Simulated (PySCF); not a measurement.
Isomers of C6H9OPS, mass 160.011 u with the commonest isotopes. The calculation used PBE0/pcSseg-1 in PySCF (dipole) on a GFN2-xTB geometry, gas phase. One conformer each, none proved a minimum here; rigid rotors.

Problem. Order these by radius of gyration √(Σ m r²/M), largest first.
A. `[CH3:1][CH2:2][c:3]1[p:4][cH:5][s:6][c:7]1[O:8][CH3:9]` with C1–C2–C3–P4 -89°, S6–C7–O8–C9 -1°
B. `[CH3:1][CH2:2][P@@H:3](=[O:4])[c:5]1[cH:6][cH:7][cH:8][s:9]1` with C1–C2–P3–O4 59°, C2–P3–C5–C6 -127°
C. `[CH:1]#[C:2][P:3]1(=[S:4])[CH2:5][CH2:6][O:7][CH2:8][CH2:9]1` with C2–P3–C5–C6 61°, P3–C5–C6–O7 59°, C5–C6–O7–C8 -70°, C6–O7–C8–C9 70°
D. `[CH3:1][CH2:2][c:3]1[o:4][cH:5][c:6]([S:7][CH3:8])[p:9]1` with C1–C2–C3–O4 -81°, C5–C6–S7–C8 179°
E. `[OH:1][CH2:2][P:3]1(=[S:4])[CH:5]=[CH:6][CH2:7][CH:8]=[CH:9]1` with H–O1–C2–P3 47°, O1–C2–P3–S4 -49°

Solution. D (2.384 Å), B (2.299 Å), A (2.161 Å), E (2.139 Å), C (2.116 Å).

Problem. Order these by out-of-plane moment Σ m c² = (Ia + Ib − Ic)/2, smallest first.
A. `[CH3:1][P:2]([CH3:3])(=[O:4])[c:5]1[cH:6][cH:7][cH:8][s:9]1` with C1–P2–C5–C6 -124° (dimethyl(thiophen-2-yl)phosphine oxide)
B. `[CH3:1][CH2:2][c:3]1[p:4][cH:5][s:6][c:7]1[O:8][CH3:9]` with C1–C2–C3–P4 -89°, S6–C7–O8–C9 -1°
C. `[CH:1]#[C:2][P:3]1(=[S:4])[CH2:5][CH2:6][O:7][CH2:8][CH2:9]1` with C2–P3–C5–C6 61°, P3–C5–C6–O7 59°, C5–C6–O7–C8 -70°, C6–O7–C8–C9 70°
D. `[CH3:1][CH2:2][c:3]1[o:4][cH:5][c:6]([S:7][CH3:8])[p:9]1` with C1–C2–C3–O4 -81°, C5–C6–S7–C8 179°
E. `[OH:1][CH2:2][P:3]1(=[S:4])[CH:5]=[CH:6][CH2:7][CH:8]=[CH:9]1` with H–O1–C2–P3 47°, O1–C2–P3–S4 -49°
F. `[CH3:1][CH2:2][P@@H:3](=[O:4])[c:5]1[cH:6][cH:7][cH:8][s:9]1` with C1–C2–P3–O4 59°, C2–P3–C5–C6 -127°

Solution. B (23.21 u·Å²), F (25.12 u·Å²), D (25.65 u·Å²), A (70.29 u·Å²), C (107.04 u·Å²), E (107.57 u·Å²).

Problem. Order these by rotational constant B, smallest first.
A. `[OH:1][CH2:2][P:3]1(=[S:4])[CH:5]=[CH:6][CH2:7][CH:8]=[CH:9]1` with H–O1–C2–P3 47°, O1–C2–P3–S4 -49°
B. `[CH3:1][CH2:2][c:3]1[o:4][cH:5][c:6]([S:7][CH3:8])[p:9]1` with C1–C2–C3–O4 -81°, C5–C6–S7–C8 179°
C. `[CH3:1][CH2:2][P@@H:3](=[O:4])[c:5]1[cH:6][cH:7][cH:8][s:9]1` with C1–C2–P3–O4 59°, C2–P3–C5–C6 -127°
D. `[CH3:1][CH2:2][c:3]1[p:4][cH:5][s:6][c:7]1[O:8][CH3:9]` with C1–C2–C3–P4 -89°, S6–C7–O8–C9 -1°
E. `[CH3:1][P:2]([CH3:3])(=[O:4])[c:5]1[cH:6][cH:7][cH:8][s:9]1` with C1–P2–C5–C6 -124° (dimethyl(thiophen-2-yl)phosphine oxide)
F. `[CH:1]#[C:2][P:3]1(=[S:4])[CH2:5][CH2:6][O:7][CH2:8][CH2:9]1` with C2–P3–C5–C6 61°, P3–C5–C6–O7 59°, C5–C6–O7–C8 -70°, C6–O7–C8–C9 70°

Solution. B (657.9 MHz), C (748.4 MHz), E (869.6 MHz), A (892.7 MHz), F (962.9 MHz), D (1235 MHz).

```tsv
SMILES	point group	Ia (u·Å²)	Ib (u·Å²)	Ic (u·Å²)	κ	μa (D)	μb (D)	μc (D)
CCc1occ(SC)p1	C1	166.96	768.17	883.83	-0.93	0.86	0.54	0.05
CCc1pcsc1OC	C1	361.30	409.17	724.06	0.53	2.42	1.01	0.23
OCP1(=S)C=CCC=C1	C1	273.72	566.11	624.68	-0.84	5.01	1.78	1.44
CP(C)(=O)c1cccs1	–	226.27	581.16	666.85	-0.85	2.16	2.91	0.07
CC[P@@H](=O)c1cccs1	C1	195.63	675.25	820.63	-0.87	1.93	3.00	0.36
C#CP1(=S)CCOCC1	Cs	298.54	524.84	609.30	-0.69	3.26	2.56	0.00
```

Time and hardware: 6 timed runs behind this (PBE0/pcSseg-1 NMR shielding; inputs of 18 atoms) took 38 s to 2.5 min of wall time each (median 86 s), on one thread of Arm Neoverse V1 (where recorded). Some hosts were shared with other jobs, which can slow a run.
